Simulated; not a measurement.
Input:
A basis named .json is the Basis Set Exchange file of that set.

Input:
```yaml
crystal:
  periodic: [false, false, false]
  atoms:
    - {symbol: Si, position_ang: [-0.00000000, -0.00000000, -1.19806185]}
    - {symbol: C, position_ang: [0.00000000, 0.00000000, 0.65686514]}
    - {symbol: N, position_ang: [0.00000000, 0.00000000, 1.83309643]}
basis:
  gaussian:
    orbitals: cc-pwCVTZ.json
total_charge: -1
magnetization: {spin_polarized: false}
correlation: {method: ccsd_t, frozen_orbitals: {C: 0, N: 0, Si: 1}}
```

Which total energy does the run end on?

-382.06703 Eh (CCSD(T,core; 1s of Na to Cl frozen)/cc-pwCVTZ). This is linear SiCN⁻ held as a closed-shell singlet, with both of its highest π electrons in one orbital of the degenerate pair. It is not the ground state, which by Hund's rule is a triplet, and unrestricted orbitals would lower the Hartree–Fock reference. The basis has 145 functions. The run takes around 40 core-seconds (rough).
